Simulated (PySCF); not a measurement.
**Trend along the halogens: MC anions**

MP2 with double-zeta basis sets in PySCF, for the lowest determinant that a PBE0 search found; no spin–orbit coupling. De refers to high-spin ground-configuration atoms (the charge goes to the atom of lower measured ionisation energy or higher electron affinity, which is not always the lowest computed limit).

| M | basis | reference, frozen orbitals | charged atom | state (unpaired electrons) | Re (Å) | ωe (cm⁻¹) | De (eV) |
| --- | --- | --- | --- | --- | --- | --- | --- |
| F | aug-cc-pVDZ | UHF, 2 | F− | triplet (π ↑↑) | 1.486 | 736 | 2.39 |
| Cl | aug-cc-pVDZ/aug-cc-pV(D+d)Z | UHF, 6 | Cl− | triplet (π ↑↑) | 1.894 | 481 | 1.47 |
| Br | aug-pcseg-1 | UHF, 10 | Br− | triplet (π ↑↑) | 2.110 | 376 | 1.19 |
| I | aug-cc-pVDZ/aug-cc-pVDZ-PP | UHF, 5 | I− | triplet (π ↑↑) | 2.283 | 381 | 1.20 |
| At | aug-cc-pVDZ-PP/aug-cc-pVDZ | UHF, 5 | At− | triplet (π ↑↑) | 2.390 | 365 | n/a |

The shortest bond is that of CF⁻ (1.486 Å), the longest that of AtC⁻ (2.390 Å).

The rows differ in basis set, which adds steps of its own.

Down a group the atoms grow and get heavier, so bonds lengthen and wavenumbers fall; this series shows no clear exception.

Correlated steps freeze the inner cores (2 to 10 orbitals); shallow outer-core shells are correlated. Correlated levels converge slowly with the basis: in double zeta they bind strong bonds too weakly, by up to about 1 eV, and carry superposition errors of some tenths. Spin–orbit coupling is left out, which matters for elements this heavy, above all for dissociation energies. For an ion De counts to the pair picked by the measured ionisation energies or electron affinities, which need not be the lowest pair at this level. States were picked by a PBE0 search and need not be the measured ground states.
